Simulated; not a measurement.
**Worked example: Sn(CH3)4 + CH2FI → Sn(CH3)3I + C2H5F**

Species: Sn(CH3)4 (tetramethyltin), singlet; CH2FI (fluoroiodomethane) `FCI`, singlet; Sn(CH3)3I (iodotrimethylstannane), singlet; C2H5F `CCF`, singlet. The partners trade CH3 for I: Sn–CH3 and C–I bonds give way to Sn–I and C–CH3.

Shapes, held fixed at every level: PBE0-D4/def2-TZVP. Programs: an electronic-structure code. Electronic energies: no zero-point or thermal term.

At CCSD(T)/def2-TZVPP; 1 Eh = 2625.50 kJ/mol:

| species | energy (Eh) |
| --- | --- |
| Sn(CH3)4 | -373.022028 |
| CH2FI | -436.101620 |
| Sn(CH3)3I | -630.377348 |
| C2H5F | -178.810117 |

Problem. Work out ΔE of the reaction at this level.

Solution. 
1. Products less reactants: (-630.377348) + (-178.810117) − [(-373.022028) + (-436.101620)] = -0.063817 Eh = -167.6 kJ/mol.

Other levels give -219.8 (HF/def2-SVP) to -172.4 kJ/mol (CCSD/def2-TZVPP). No measured value is set beside it here. For atoms past krypton def2 sets carry core potentials with scalar relativity. Outer-core shells of I, Sn are correlated, in sets that cover them unevenly. CCSD(T)/def2-TZVPP lies outside the range of all other levels here, so it shouldn't be taken on trust. The median of the other levels is -186.9 kJ/mol.

Time and hardware: 23 timed runs behind this (inputs of 5 to 17 atoms) took 0.75 s to 4.2 min of wall time each (median 4.8 s), on 2 threads of AMD EPYC 7R13 (where recorded), plus one NVIDIA H100 GPU for 11 of the runs. Some hosts and some GPUs were shared, so the times are rough. The program was a development build.
